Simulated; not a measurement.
Someone proposes this structure and relaxes it. C3H6Al2 (intended: SMILES [AlH2][C]1=C[C@@H]1[AlH2]), every atom displaced at random, sigma 0.10 A.

```xyz
11

Al     2.5537    -0.2254    -0.2369
C      0.5068    -0.8986    -0.1460
C     -0.6058    -1.2140    -0.5050
C     -0.9552    -0.1958     0.5780
Al    -1.5318     1.4495     0.1921
H      3.1285    -1.0968    -1.1108
H      2.9257     0.6469     1.0374
H     -1.1336    -1.9268    -1.1780
H     -0.9203    -0.8739     1.6230
H     -0.7337     2.3464    -0.2404
H     -3.2344     1.9885    -0.0134
```
Charge 0, spin multiplicity 1.

Question: Describe the outcome of relaxing it with PBE0/def2-TZVP, restricted.

Answer: After 28 energy evaluations the energy has fallen by 84.7 kcal/mol and the intended bonds are there. The end point (C1): minimum.

Final geometry:
```xyz
11

Al     2.3615    -0.3340     0.0539
C      0.4813    -0.6558    -0.0851
C     -0.5238    -1.2681    -0.6269
C     -0.9998    -0.3371     0.4306
Al    -1.6608     1.4479     0.0868
H      3.3278    -1.0051    -1.0062
H      2.9007     0.5954     1.2169
H     -0.8603    -2.0094    -1.3351
H     -1.2735    -0.8197     1.3746
H     -1.1170     2.1941    -1.2103
H     -2.6363     2.1918     1.1009
```

Another start of this set ends 10.2 kcal/mol lower at this level ([AlH2][C]1C[C]1[AlH2]; Cs). The multiplicity was held at 1; other spin states were not compared, and one may lie lower. Bonds are judged by distance (1.2 times the sum of covalent radii, 1.32 for bridging hydrogen, 1.5 where pieces are held stiffly; atoms across a flat four-ring of two O, N, S or halogen bridges, and doubly bridged s-block atoms, are not joined).
